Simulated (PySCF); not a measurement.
PySCF input:

```python
from pyscf import gto, scf, mp, cc as ccmod

mol = gto.M(
    atom='''
    Si   -0.00000000   -0.00000000   -1.14275119
    Cl    0.00000000    0.00000000    0.94108922
    ''',
    basis='cc-pvdz',
    charge=0,
    spin=1,
    symmetry='C2v',
    verbose=4,
)

mf = scf.UHF(mol)
mf.conv_tol = 1e-10
mf.max_cycle = 100
mf.kernel()
mp2 = mp.MP2(mf, frozen=10).run()
cc = ccmod.CCSD(mf, frozen=10)
cc.max_cycle = 100
cc.kernel()
et = cc.ccsd_t()
print(f'E(CCSD(T)) = {cc.e_tot + et:.9f}')
```

Question: Which total energy does the run end on?

Answer: -748.65091 Eh (CCSD(T)/cc-pVDZ).
